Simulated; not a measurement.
Consider the formal exchange of groups at the Si–Si bond: `C[SiH]([SiH3])BN` + `O[SiH2]CCl` → `O[SiH]([SiH3])CCl` + `C[SiH2]BN`.

Calculated with an electronic-structure code (gas phase, PBE0-D4/def2-TZVP geometries, no zero-point term in ΔE). CCSD(T)/CBS is the MP2 limit (def2-TZVPP, def2-QZVPP) plus CCSD(T) − MP2 in def2-TZVPP, frozen cores. DFT in def2-TZVPP. B3LYP here is the variant with VWN-RPA as its local correlation; programs differ in this. One conformer a species, not always the lowest.

`C[SiH]([SiH3])BN`:

Cartesian coordinates in Å:
```
C 2.121 -0.119 0.353
Si 0.388 0.283 -0.270
Si -0.705 1.648 1.293
B -0.746 -1.356 -0.566
N -1.560 -1.482 -1.681
H 2.694 0.790 0.548
H 2.067 -0.693 1.281
H 2.668 -0.716 -0.380
H 0.491 1.094 -1.527
H 0.076 2.882 1.593
H -0.908 0.921 2.579
H -2.045 2.065 0.793
H -0.767 -2.250 0.235
H -2.162 -2.275 -1.838
H -1.612 -0.792 -2.412
```

`O[SiH2]CCl`:

Cartesian coordinates in Å:
```
O 0.688 1.624 -0.561
Si -0.432 0.712 0.219
C -0.163 -1.113 -0.154
Cl 1.520 -1.519 0.310
H 1.605 1.386 -0.411
H -1.754 1.142 -0.298
H -0.368 0.877 1.694
H -0.270 -1.344 -1.215
H -0.826 -1.765 0.416
```

`O[SiH]([SiH3])CCl`:

Z-matrix (Å, degrees):
```
Si
Si 1 2.342
C 1 1.887 2 110.9
O 1 1.647 2 107.2 3 119.6
H 1 1.491 2 111.3 3 -117.9
H 2 1.489 1 109.0 3 60.2
H 2 1.488 1 110.6 3 -59.0
H 2 1.486 1 110.9 3 179.8
Cl 3 1.793 1 107.9 2 172.2
H 3 1.090 1 112.7 2 54.2
H 3 1.091 1 112.6 2 -69.3
H 4 0.961 1 115.7 2 -171.5
```

`C[SiH2]BN`:

Cartesian coordinates in Å:
```
C 1.848 -0.618 -0.535
Si -0.030 -0.728 -0.493
B -0.891 0.990 0.119
N -1.771 1.007 1.191
H 2.248 -0.411 0.460
H 2.290 -1.550 -0.892
H 2.169 0.187 -1.200
H -0.432 -1.863 0.399
H -0.518 -1.080 -1.862
H -0.666 2.041 -0.419
H -2.224 1.843 1.522
H -2.025 0.182 1.709
```

(1) Is it downhill or uphill in electronic energy at CCSD(T)/CBS, and by how much? (An estimate is asked.)

(2) What do these levels give: PBE-D4, B3LYP-D4, r2SCAN, PBE0, CCSD(T)/def2-TZVPP, MP2/CBS(def2)? (Estimate.)

Largest T1 diagnostic among the species: 0.013.

## Answers

(1) The calculation gave: Uphill: ΔE = +10.8 kJ/mol.

(2) The program gave: PBE-D4 10.4, B3LYP-D4 9.5, r2SCAN 11.4, PBE0 10.4, CCSD(T)/def2-TZVPP 11.0, MP2/CBS(def2) 12.5 kJ/mol.

Wall times of runs on species here (9 to 15 atoms): PBE-D4/def2-TZVPP single point (4 runs), 3.2 to 3.8 s each on 2 to 4 threads; PBE0-D4/def2-TZVPP single point (4 runs), 4 to 4.5 s each on 2 to 4 threads; B3LYP-D4/def2-TZVPP single point (4 runs), 6.5 to 7.5 s each on 2 to 4 threads; PBE0-D4/def2-TZVP relaxation (4 runs), 26 to 46 s each on 2 to 4 threads; PBE0-D4/def2-TZVP vibrational analysis (2 runs), 2.3 to 3.2 min each on 2 threads; CCSD(T)/def2-TZVPP single point (4 runs), 1.7 to 16 min each on 2 to 4 threads. They ran on Arm Neoverse V1 or Arm Neoverse V2. The hosts were shared, and the program was a development build.
